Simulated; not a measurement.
Values are calculated unless marked as measured or tabulated.
All-electron atom: Mc in [Rn] 5f14 6d10 7s2 7p3 (a chosen configuration; the ground configuration is not known).

Code: a radial shooting solver on a logarithmic mesh with Libxc functionals. Model: Dirac Kohn-Sham, BLYP, spin-unpolarised, spherical densities, finite nucleus; open shells are shared between the two j in proportion to 2j + 1; Fermi nuclear charge, rms radius 6.1 fm.

Energy parts (hartree):
total: -50981.7180
kinetic: 75164.8988
electron-nucleus: -143377.3826
Hartree: 17975.7875
exchange-correlation: -745.0216

Orbitals (lengths in bohr, moments of r in powers of bohr):
orbital  occ.  eigenvalue (hartree)       <r^4>  small-component weight
1s1/2       2             -7566.928   5.249e-08                2.20e-01
2s1/2       2             -1558.261   6.153e-06                5.49e-02
2p1/2       2             -1523.703   3.119e-06                5.58e-02
2p3/2       4             -1058.788  0.00001038                4.11e-02
3s1/2       2             -420.2605   0.0002238                1.93e-02
3p1/2       2             -402.2303   0.0001777                1.95e-02
3p3/2       4             -289.2984   0.0004215                1.51e-02
3d3/2       4             -259.9743   0.0002518                1.50e-02
3d5/2       6             -241.3811   0.0003113                1.41e-02
4s1/2       2             -121.7646    0.004190                7.58e-03
4p1/2       2             -112.6751    0.003982                7.54e-03
4p3/2       4             -80.21516    0.008323                5.85e-03
4d3/2       4             -65.86383    0.007797                5.61e-03
4d5/2       6             -60.78629    0.009258                5.28e-03
4f5/2       6             -41.99143    0.007404                4.92e-03
4f7/2       8             -40.48430    0.008017                4.78e-03
5s1/2       2             -32.53772     0.05948                2.92e-03
5p1/2       2             -28.37650     0.06389                2.82e-03
5p3/2       4             -18.89617      0.1316                2.13e-03
5d3/2       4             -12.78179      0.1694                1.88e-03
5d5/2       6             -11.46689      0.2025                1.75e-03
6s1/2       2              -6.39402      0.9654                9.10e-04
6p1/2       2              -4.82733       1.239                8.15e-04
5f5/2       6              -4.19102      0.3889                1.32e-03
5f7/2       8              -3.89930      0.4281                1.27e-03
6p3/2       4              -2.71523       3.003                5.41e-04
6d3/2       4              -0.88281       8.524                3.44e-04
6d5/2       6              -0.70161       11.61                2.99e-04
7s1/2       2              -0.65841       35.07                1.62e-04
7p1/2       1              -0.30857       85.48                1.07e-04
7p3/2       2              -0.11904       421.4                4.61e-05

The highest occupied level is 7p3/2 at -3.239 eV. The electron density at the nucleus is 4.611e+07 e/bohr^3. The density falls to 0.001 e/bohr^3 at r = 4.93 bohr.

Run on one thread of a shared host, so times are rough (Arm Neoverse V2): 0.23 s of CPU time, 0.23 s wall, 15 iterations on 2440 mesh points.
